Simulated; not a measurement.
1-fluoro-1-methoxyethene (C3H5FO), SMILES C=C(F)OC. Atoms are numbered in the order given.

```xyz
10

C     -0.5472     1.7999     0.0000
C     -0.0451     0.5618     0.0000
F      1.2778     0.3402     0.0000
O     -0.7666    -0.5615     0.0000
C     -0.0850    -1.8099     0.0000
H     -1.6269     1.9399     0.0000
H      0.1293     2.6525     0.0000
H     -0.8705    -2.5749     0.0000
H      0.5434    -1.9268     0.8972
H      0.5434    -1.9268    -0.8972
```
Charge 0, spin multiplicity 1.

The structure is a stationary point at r2SCAN-D4/def2-SVP. Other conformers were not sampled.

Two levels are set side by side: PBE-D3(BJ)/def2-SVP and r2SCAN-D4/def2-SVP. Each level has its own optimised geometry; the coordinates shown are those of the second. Differences are taken from unrounded values.

```tsv
quantity	r2SCAN-D4	PBE-D3(BJ)	PBE-D3(BJ) minus r2SCAN-D4
mean bond length (Å)	1.212	1.220	0.008
bond C1–C2 (Å)	1.336	1.344	0.008
bond C2–F3 (Å)	1.341	1.349	0.008
bond C2–O4 (Å)	1.335	1.344	0.009
bond O4–C5 (Å)	1.422	1.426	0.003
bond C1–H6 (Å)	1.089	1.096	0.007
bond C1–H7 (Å)	1.088	1.095	0.007
bond C5–H8 (Å)	1.096	1.105	0.009
bond C5–H9 (Å)	1.102	1.110	0.009
bond C5–H10 (Å)	1.102	1.110	0.009
```

On these quantities the two levels nearly agree.
